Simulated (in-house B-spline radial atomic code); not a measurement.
Settings and results of a run for Ra+. All numbers are computed (scalar-relativistic (X2C) B3LYP, spin-polarised, spherical fractional occupations, exact exchange averaged over the configuration; Fermi nucleus of rms radius 5.7211 fm) with a radial B-spline atomic code at the basis-set limit, not measured.

Command:
```bash
python run_scf.py task.json out
```
Settings (nuclear radius in fm, mass in u):
```
Z                88
configuration    [Rn] 7s1
hamiltonian      x2c
method           b3lyp
spin_polarised   True
nucleus          fermi
rms_radius       5.7211
atomic_mass      226.02541
speed_of_light   137.035999084
exact_exchange   averaged over the configuration
```

Output (hartree, bohr):
```
 radial grid: 80 intervals, B-splines of order 8, outer radius 60 bohr

 iter        energy (Eh)    residual
    1      -24979.565881    1.18e+00
    2      -24981.348500    1.07e-01
    3      -24981.614547    3.47e-02
    4      -24981.638194    1.49e-02
    5      -24981.640468    3.00e-03
    6      -24981.640826    8.94e-04
    7      -24981.640844    6.45e-05
    8      -24981.640844    2.47e-05
    9      -24981.640844    4.35e-06
   10      -24981.640844    4.33e-07

 total energy                    -24981.64084
 kinetic                           29933.2914
 electron-nucleus                 -63905.9807
 Hartree                            9438.9951
 exact exchange                      -88.1505
 exchange-correlation               -359.7961

 orbital      occ     eigenvalue          <r>       <r^2>       <1/r>       r_max
 1s up      1.000     -3817.1894    0.0136506  0.00026722     129.467     0.00773
 1s down    1.000     -3817.1889    0.0136506  0.00026722     129.467     0.00773
 2s up      1.000      -702.7835     0.060225  0.00436823     30.7862     0.05144
 2s down    1.000      -702.7832     0.060225  0.00436824     30.7862     0.05144
 2p up      3.000      -596.4380    0.0556188  0.00380611     23.3436     0.04283
 2p down    3.000      -596.4379    0.0556188  0.00380611     23.3436     0.04283
 3s up      1.000      -175.1120     0.157173   0.0284238      10.933       0.146
 3s down    1.000      -175.1117     0.157173   0.0284238     10.9329       0.146
 3p up      3.000      -144.9858     0.159977   0.0298103     8.99006       0.147
 3p down    3.000      -144.9856     0.159977   0.0298103     8.99006       0.147
 3d up      5.000      -115.1822     0.146224   0.0250141     8.19373      0.1203
 3d down    5.000      -115.1821     0.146224   0.0250141     8.19373      0.1203
 4s up      1.000       -43.4356     0.343829    0.133577     4.58144      0.3265
 4s down    1.000       -43.4351     0.343831    0.133578      4.5814      0.3265
 4p up      3.000       -33.4783      0.36719    0.153301     3.88656      0.3456
 4p down    3.000       -33.4780     0.367189      0.1533     3.88657      0.3456
 4d up      5.000       -22.3010      0.38416    0.170069     3.45517      0.3507
 4d down    5.000       -22.3007     0.384158    0.170068     3.45519      0.3507
 5s up      1.000        -9.3043     0.733537    0.601685     1.95575      0.6904
 5s down    1.000        -9.3032     0.733558    0.601712     1.95563      0.6905
 5p up      3.000        -6.2879     0.823898    0.762453     1.64957      0.7637
 5p down    3.000        -6.2871     0.823829    0.762319      1.6497      0.7637
 4f up      7.000       -10.4451     0.387836    0.177278     3.08499      0.3083
 4f down    7.000       -10.4448     0.387833    0.177275       3.085      0.3083
 5d up      5.000        -2.8375     0.997016     1.13257     1.32199      0.8824
 5d down    5.000        -2.8364     0.996914     1.13236     1.32217      0.8823
 6s up      1.000        -1.5603      1.68101     3.16187    0.788663       1.523
 6s down    1.000        -1.5570      1.68169     3.16369    0.788022       1.524
 6p up      3.000        -0.8625      2.08413     4.90045    0.617226       1.827
 6p down    3.000        -0.8589       2.0742     4.84739    0.619767       1.825
 7s up      1.000        -0.3091       4.2982     20.6073    0.291901       3.856
```

Run time, properties included: 1.3 s on 1 thread of Arm Neoverse N1 (shared host).

One-electron X2C: radii and densities carry no picture-change correction, so inner-shell <1/r> comes out high (for 1s by about 2 % at Z = 33, 5 % at 54, 10 % at 75, 30 % at 118) and <r> low.
